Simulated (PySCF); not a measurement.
**Computed properties of TaOCl₂, SMILES [O]=[Ta+]([Cl])[Cl], charge +1, multiplicity 1**

TaOCl2, SMILES [O]=[Ta+]([Cl])[Cl], charge +1, multiplicity 1. Geometry: PBE0-D3(BJ)/def2-SVP. The spin state was assumed, not searched. The isomer is the one that the SMILES or the coordinates give; other isomers of the formula were not compared. The def2 effective core potentials stand for the cores of Ta; spin–orbit coupling is left out. Other conformers were not sampled. All values are computed for the isolated molecule unless a solvent is named; none is compared with measurement here.

**Structure.** The optimised structure has Cs symmetry. All 6 harmonic modes at PBE0-D3(BJ)/def2-SVP (PySCF) are real, so it is a minimum. With heavy atoms numbered as in [Ta+:1](=[O:2])([Cl:3])[Cl:4], the shortest bond between them is Ta1–O2 at 1.678 Å and the longest Ta1–Cl4 at 2.228 Å.

**Vibrations.** The strongest infrared lines (harmonic, unscaled, degenerate partners summed) lie at 1079 cm⁻¹ (100 km/mol, O 92 %, Ta 8 %), 455 cm⁻¹ (65 km/mol, Cl 77 %, Ta 22 %), 452 cm⁻¹ (21 km/mol, Cl 86 %, Ta 14 %). The softest mode is at 120 cm⁻¹ and the zero-point energy is 3.7 kcal/mol.

**Electronic structure.** r2SCAN/def2-TZVPD (PySCF) places the frontier levels at -13.88 and -10.36 eV, a gap of 3.52 eV and a mean polarisability of 60.2 bohr³. PBE/def2-TZVPD (PySCF) at the same geometry gives -13.56 and -10.57 eV, so its gap is 0.53 eV narrower. An orbital gap is neither the optical nor the fundamental gap.

**Excitations.** TDDFT-M06-2X/def2-SVPD (PySCF) has S1 at 3.98 eV (312 nm, f = 0.000, dark); the most intense of the 10 singlets computed lies at 4.52 eV (f = 0.03). T1 (TDA) is at 3.90 eV. TDDFT-PBE/def2-SVPD (PySCF) puts S1 at 3.05 eV. With M06-2X no vertical singlet excitation falls in the visible range (under 3.1 eV); with PBE the S1 lies just inside its violet edge.
